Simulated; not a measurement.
Numerical settings for the einsteinium ion Es37+, [Kr] 4d10 4f14 5s2. Method: Dirac Kohn-Sham, BLYP, spin-unpolarised, spherical densities, point nucleus; computed with a radial shooting solver on a logarithmic mesh with Libxc functionals. The defaults (mesh step 0.008 in ln r, mesh end at 40 bohr or more with all orbitals vanishing there, Anderson mixing 0.5 over 9 steps, residual threshold near 1e-9 with the energy settled to 1e-9 hartree or 1e-11 of itself, here a cap of 96 iterations) give E = -33334.122 hartree and 5s1/2 at -1475.7 eV in 13 iterations. Run on one thread of a shared host, so times are rough (Arm Neoverse N1): 0.17 s of CPU time, 0.17 s wall, 13 iterations on 2476 mesh points. Changes against that run (0 stands for a change within the tolerance of the run):

mesh step in ln r 0.012: iterations 13; converged yes; E (mhartree) 0; e(5s1/2) (meV) 0; CPU (s) 0.12
mesh step in ln r 0.08: iterations 4; converged no; E (mhartree) diverged; CPU (s) 0.02
mesh step in ln r 0.05: iterations 13; converged yes; E (mhartree) +0.546; e(5s1/2) (meV) +1.12; CPU (s) 0.04
mesh end (bohr) 400: iterations 13; converged yes; E (mhartree) 0; e(5s1/2) (meV) 0; CPU (s) 0.18
mesh end (bohr) 3: iterations 13; converged yes; E (mhartree) 0; e(5s1/2) (meV) 0; CPU (s) 0.16
residual threshold 0.001: iterations 9; converged yes; E (mhartree) 0; e(5s1/2) (meV) +0.351; CPU (s) 0.14
residual threshold 1e-16: iterations 96; converged no; E (mhartree) 0; e(5s1/2) (meV) 0; CPU (s) 0.55
mixing 0.01: iterations 21; converged yes; E (mhartree) 0; e(5s1/2) (meV) 0; CPU (s) 0.24
linear mixing, mixing 0.05: iterations 96; converged no; E (mhartree) +0.611; e(5s1/2) (meV) -3.15e+03; CPU (s) 0.99
linear mixing, mixing 1: iterations 35; converged yes; E (mhartree) 0; e(5s1/2) (meV) 0; CPU (s) 0.35
mixing history 20: iterations 21; converged yes; E (mhartree) 0; e(5s1/2) (meV) 0; CPU (s) 0.23
iteration cap 8: iterations 8; converged no; E (mhartree) 0; e(5s1/2) (meV) +0.351; CPU (s) 0.1

No run marked as converged misses the energy by more than 1 mhartree. A mesh that ends early acts as a hard wall.
